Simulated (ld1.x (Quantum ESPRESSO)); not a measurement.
## Pseudopotential generation for californium: RRKJ, PBEsol, scalar-relativistic.

```json
{
  "Element": "californium (Cf)",
  "Generator": "ld1.x (Quantum ESPRESSO) 7.5",
  "Type": "norm-conserving RRKJ (Kleinman–Bylander form)",
  "Functional": "PBEsol",
  "Relativity": "scalar-relativistic",
  "Frozen core": "[Xe] 4f14",
  "Valence charge": "30",
  "Reference configuration": "5d10 5f10 6s2 6p6 6d0 7s2 7p0",
  "Partial waves": "6s (bound): rc 2.28 bohr; 6p (bound): rc 2.15 bohr; 5d (bound): rc 1.20 bohr; 5f (bound): rc 0.85 bohr",
  "Local potential": "all-electron potential smoothed inside 0.70 bohr (lloc = -1)",
  "Core correction": "none"
}
```

Occupied shells without a wave of their own: 7s. They enter only through the test configuration that unscreens the potential.

Poles of the logarithmic derivatives, all-electron (AE) and pseudo (PS). s: poles at -4.0, 4.6 (AE) and -4.0, 3.7 (PS) Ry. p: poles at -1.2 (AE) and -1.2, 0.6 (PS) Ry. d: poles at 1.9 (AE) and 1.8 (PS) Ry. f: poles at -0.1 (AE) and -0.1 (PS) Ry. Test radius 2.51 bohr.

- Cutoffs needed: 260 Ry and over 300 Ry (the cutoffs (Ry, on a coarse ladder) from which the occupation-weighted sum of valence levels, in a spherical-Bessel basis at the reference potential, stays within 10 and 1 mRy of its value at 400 Ry)
- Ghost test: ghost states, extra bound levels that the all-electron valence spectrum of the same l lacks: s at -1066.4 eV, p at -744.2 eV, s at -164.5 eV; a true bound ghost makes a file unfit for plane-wave use (spherical-Bessel basis up to 400 Ry, 20 bohr box)
- Configuration tests: 3 of 7 tests not solved or not reliable; not counted: 5d10 5f9 6s2 6p6 6d0 7s0 7p0 (solver errors, printed error -10178 eV); 5d10 5f10 6s2 6p6 6d0 7s0 7p2 (an occupied level unbound or not found, printed error -8.4 eV); 5d10 5f9 6s2 6p6 6d0 7s2 7p0 (solver errors, printed error -9849 eV)

Run time: the run behind this took 7.4 s of wall time on one thread (processor not recorded).
